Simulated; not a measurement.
Species: In3+. Configuration: [Ar] 3d10 4s1 4p6 4d10 5d1 (not the ground configuration). All-electron calculation, Dirac Kohn-Sham, OLYP, spin-unpolarised, spherical densities, point nucleus; open shells fill j = l - 1/2 first. Program: a radial shooting solver on a logarithmic mesh with Libxc functionals.

Radial electron density D(r) = 4 pi r^2 rho(r):

r (bohr)  D(r) (e/bohr)
0.00159           3.276
0.001851          4.241
0.002137          5.396
0.002488          6.925
0.002874          8.725
0.003345          11.07
0.003864          13.76
0.004462          16.99
0.005195          21.00
0.005999          25.40
0.006984          30.65
0.008066          36.10
0.00939           42.16
0.01084           47.93
0.01262           53.65
0.01458           58.28
0.01684           61.68
0.0196            63.55
0.02264           63.49
0.02635           61.70
0.03044           58.98
0.03543           56.19
0.04092           54.94
0.04764           56.34
0.05502           60.70
0.06354           67.35
0.07397           74.75
0.08542           79.43
0.09945           79.40
0.1148            74.18
0.1337            65.41
0.1544            58.04
0.1798            55.25
0.2076            58.12
0.2398            63.22
0.2791            65.21
0.3223            59.85
0.3753            47.08
0.4334            33.07
0.5045            22.38
0.5827            18.74
0.6783            19.80
0.7834            21.44
0.9047            20.79
1.053             17.15
1.216             12.28
1.416             7.399
1.635             4.005
1.904             1.890
2.199            0.9341
2.56             0.5476
2.956            0.4359
3.414            0.3756
3.974            0.2784
4.59             0.1724
5.343           0.08362
6.171           0.03284
7.184          0.008703
8.297          0.001680
9.659         0.0001870

D(r) has 4 maxima, at r = 0.0209, 0.0925, 0.270, 0.815 bohr, and minima at 0.0412, 0.178, 0.597 bohr, inside which lie 2.04, 11.23, 29.02 electrons.

Run time: the run behind this took 0.14 s of wall time on one thread (processor not recorded).
